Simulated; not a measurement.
Values are calculated unless marked as measured or tabulated.
All-electron atom: Md4+ in [Rn] 5f11. Code: a radial shooting solver on a logarithmic mesh with Libxc functionals. Model: Dirac Kohn-Sham, BLYP, spin-unpolarised, spherical densities, finite nucleus; open shells fill j = l - 1/2 first; Fermi nuclear charge, rms radius 5.89 fm (estimated from 0.836 A^(1/3) + 0.57 fm).

Normalised radial functions P(r) = r R(r) (large component), r in bohr:

| r | 6p1/2 | 6p3/2 | 5f5/2 |
|---|---|---|---|
| 0.001032 | 0.0206 | 0.0019 | 0.0000 |
| 0.001602 | 0.0300 | 0.0042 | 0.0000 |
| 0.002487 | 0.0444 | 0.0092 | 0.0000 |
| 0.003862 | 0.0665 | 0.0193 | 0.0000 |
| 0.005948 | 0.0988 | 0.0385 | 0.0001 |
| 0.009236 | 0.1434 | 0.0731 | 0.0002 |
| 0.01434 | 0.1901 | 0.1243 | 0.0011 |
| 0.02227 | 0.2031 | 0.1750 | 0.0047 |
| 0.0343 | 0.1168 | 0.1674 | 0.0186 |
| 0.05326 | -0.1064 | 0.0206 | 0.0663 |
| 0.08269 | -0.2823 | -0.2098 | 0.1951 |
| 0.1284 | -0.0338 | -0.1653 | 0.4275 |
| 0.1978 | 0.3818 | 0.2530 | 0.5861 |
| 0.3071 | -0.0130 | 0.1916 | 0.2686 |
| 0.4768 | -0.5650 | -0.4584 | -0.5572 |
| 0.7404 | 0.2615 | -0.0957 | -1.0867 |
| 1.14 | 1.0366 | 0.8297 | -0.8675 |
| 1.771 | 0.6561 | 0.8090 | -0.3900 |
| 2.749 | 0.1380 | 0.2605 | -0.0945 |
| 4.269 | 0.0072 | 0.0235 | -0.0088 |

6p1/2: eigenvalue -81.924 eV, 4 radial nodes at r = 0.0442, 0.132, 0.305, 0.673 bohr, <r> = 1.32 bohr, 90 % of the charge inside 1.89 bohr. 6p3/2: eigenvalue -64.187 eV, 4 radial nodes at r = 0.0554, 0.155, 0.349, 0.772 bohr, <r> = 1.55 bohr, 90 % of the charge inside 2.23 bohr. 5f5/2: eigenvalue -53.284 eV, 1 radial node at r = 0.360 bohr, <r> = 0.989 bohr, 90 % of the charge inside 1.55 bohr.

The run behind this took 0.15 s (wall time) on one thread (processor not recorded).
